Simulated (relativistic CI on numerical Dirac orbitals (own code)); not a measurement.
# Judd-Ofelt analysis for No⁵⁺

Computed by Dirac-Coulomb-Breit CI, orbitals from a KLI potential per configuration, model QED (radiative potential, 1s self-energy scaled to tabulated hydrogen-like ionisation energies), unscaled Slater integrals (own radial code, finite nucleus).

Configuration 5f11 alone, in intermediate coupling. Take Ω₂ = 0.33, Ω₄ = 0.64, Ω₆ = 1.33 (10⁻²⁰ cm²) and refractive index n = 1.73 as given. A_ED = 64π⁴e²ν³ n(n² + 2)²/[27h(2J + 1)] Σ Ω_λ |U^λ|², in Gaussian units with ν in cm⁻¹, and A_MD is n³ times the free-ion magnetic-dipole rate; a dash marks a rate that is forbidden or under 2 % of the level's free-ion decay.

Emitting level 2H°_11/2 at 42286 cm⁻¹ (radiative decay alone: multiphonon quenching in a host is left out, and the level can lie too high or too low):

```
      To  ν (cm⁻¹)  U² squared  U⁴ squared  U⁶ squared  Free-ion A(M1) (s⁻¹)
4I°_15/2     42286      0.2594      0.1006      0.0244                     -
 2G°_9/2     29641      0.0592      0.0011      0.0957                  7.88
2H°_11/2     27169      0.0116      0.0440      0.0000                     -
4I°_13/2     25561      0.0713      0.1764      0.6838                   254
 2P°_3/2     22483      0.0000      0.0183      0.0128                     -
 4I°_9/2     15280      0.1430      0.0189      0.3834                     -
 2D°_5/2     12591      0.0000      0.0055      0.0092                     -
4I°_11/2     12150      0.0208      0.1059      0.0007                  18.1
 4F°_7/2     10925      0.0070      0.0839      0.1091                     -
 4S°_3/2      8794      0.0000      0.0271      0.1680                     -
2K°_15/2      6065      0.0625      0.0973      0.9047                     -
 2G°_7/2      5932      0.0332      0.0048      0.0148                     -
 4G°_9/2      4370      0.0160      0.0063      0.0025                     -
```

Problem. Give the rates, branching ratios and the radiative lifetime.

Solution. The rates are:

```csv
To,λ (nm),A_ED (s⁻¹),A_MD (s⁻¹),β (%)
4I°_15/2,236,3990,0,31.3
2G°_9/2,337,1110,40.8,9.0
2H°_11/2,368,185,0,1.5
4I°_13/2,391,5050,1320,50.0
2P°_3/2,445,94.2,0,0.7
4I°_9/2,654,587,0,4.6
2D°_5/2,794,9.08,0,0.1
4I°_11/2,823,39.2,93.9,1.0
4F°_7/2,915,75.8,0,0.6
4S°_3/2,1137,47.3,0,0.4
2K°_15/2,1649,82.9,0,0.7
2G°_7/2,1686,2.04,0,0.0
4G°_9/2,2288,0.304,0,0.0
```

τ_rad = 7.86e-05 s. Computed level positions enter as ν³, so measured ones would change the rates. For the strongest line (391 nm) and an assumed effective width Δλ = 4.6 nm (300 cm⁻¹), the Füchtbauer-Ladenburg formula σ = λ⁴A/(8πcn²Δλ) gives a peak emission cross-section of 1.4 × 10⁻²⁰ cm². The line to 4I°_15/2 has a large U² element and is therefore hypersensitive to the surroundings through Ω₂.

Run time: the run behind this took 0.19 s (wall time) on one thread (processor not recorded).
